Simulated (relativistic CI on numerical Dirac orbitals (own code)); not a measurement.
# Fm2+ (5f12) in a crystal field

Calculated by Dirac-Coulomb-Breit CI, KLI orbitals optimised for each configuration, QED by a radiative potential, valence Slater integrals scaled by 0.7, one configuration in a parametric crystal field (own radial code).

Field parameters in Wybourne normalisation; cubic f-shell fields have B⁴₄ = √(5/14) B⁴₀ and B⁶₄ = −√(7/2) B⁶₀. The field is a parameter set, without covalency.

S and J are read from ⟨S²⟩ = S(S + 1) and ⟨J²⟩ = J(J + 1) of each level; they are not fictitious spins.

D4h, B20 = 1530, B40 = -890, B44 = 2080, B60 = 530, B64 = -10 cm⁻¹, the lowest 16 levels:

| E (cm⁻¹) | Degeneracy | Irrep | S | J |
| --- | --- | --- | --- | --- |
| 0.0 | 1 | B2 | 0.97 | 5.96 |
| 37.6 | 2 | E | 0.97 | 5.96 |
| 77.8 | 1 | A1 | 0.97 | 5.97 |
| 609 | 1 | B1 | 0.98 | 6.00 |
| 650 | 2 | E | 0.98 | 5.99 |
| 746 | 1 | A2 | 0.98 | 5.98 |
| 851 | 1 | A1 | 0.97 | 5.95 |
| 1014 | 1 | B2 | 0.98 | 5.98 |
| 1024 | 1 | B1 | 0.98 | 5.98 |
| 1035 | 2 | E | 0.97 | 5.97 |
| 3115 | 1 | A1 | 0.75 | 4.10 |
| 3224 | 2 | E | 0.74 | 4.09 |
| 3273 | 1 | A2 | 0.75 | 4.02 |
| 3288 | 1 | B2 | 0.74 | 4.08 |
| 3467 | 1 | A1 | 0.75 | 4.01 |
| 3642 | 2 | E | 0.75 | 4.02 |

Oh, B40 = -2020, B60 = 150 cm⁻¹, the lowest 16 levels:

| E (cm⁻¹) | Degeneracy | Irrep | S | J |
| --- | --- | --- | --- | --- |
| 0.0 | 2 | E | 0.98 | 5.99 |
| 14.4 | 3 | T2 | 0.98 | 5.99 |
| 43.1 | 1 | A2 | 0.98 | 6.00 |
| 413 | 3 | T2 | 0.98 | 6.00 |
| 431 | 3 | T1 | 0.97 | 5.97 |
| 453 | 1 | A1 | 0.97 | 5.93 |
| 2689 | 1 | A1 | 0.74 | 4.10 |
| 2871 | 3 | T1 | 0.74 | 4.05 |
| 2994 | 2 | E | 0.74 | 4.02 |
| 3270 | 3 | T2 | 0.75 | 4.01 |
| 11022 | 3 | T2 | 0.63 | 2.08 |
| 11592 | 2 | E | 0.63 | 2.02 |
| 13128 | 3 | T1 | 1.00 | 5.00 |
| 13236 | 3 | T2 | 0.99 | 4.96 |
| 13481 | 2 | E | 1.00 | 4.98 |
| 13513 | 3 | T1 | 1.00 | 4.98 |

D3d, B20 = -310, B40 = -1010, B43 = 590, B60 = 980, B63 = -370, B66 = 210 cm⁻¹, the lowest 10 levels:

| E (cm⁻¹) | Degeneracy | Irrep | S | J |
| --- | --- | --- | --- | --- |
| 0.0 | 1 | A2 | 0.98 | 6.00 |
| 4.7 | 1 | A1 | 0.98 | 6.00 |
| 257 | 2 | E | 0.98 | 6.00 |
| 315 | 1 | A2 | 0.98 | 6.00 |
| 322 | 2 | E | 0.98 | 5.99 |
| 352 | 1 | A1 | 0.98 | 5.98 |
| 383 | 1 | A1 | 0.98 | 6.00 |
| 429 | 2 | E | 0.98 | 6.00 |
| 516 | 2 | E | 0.98 | 6.00 |
| 2798 | 1 | A1 | 0.73 | 4.01 |

The next free-ion level lies 2716 cm⁻¹ above the lowest; the field splits the ground level into components whose J stays near 6 as long as their spread is small against that gap.

Levels of this model without a field, named by their leading LS term (the scale mimics covalency, so terms lie below those of the real free ion): ³H6 0, ³F4 2716, ¹D2 11014, ³H5 13071, ³F4 16057, ³F3 16832, ³P0 24568, ³P2 24872 cm⁻¹.
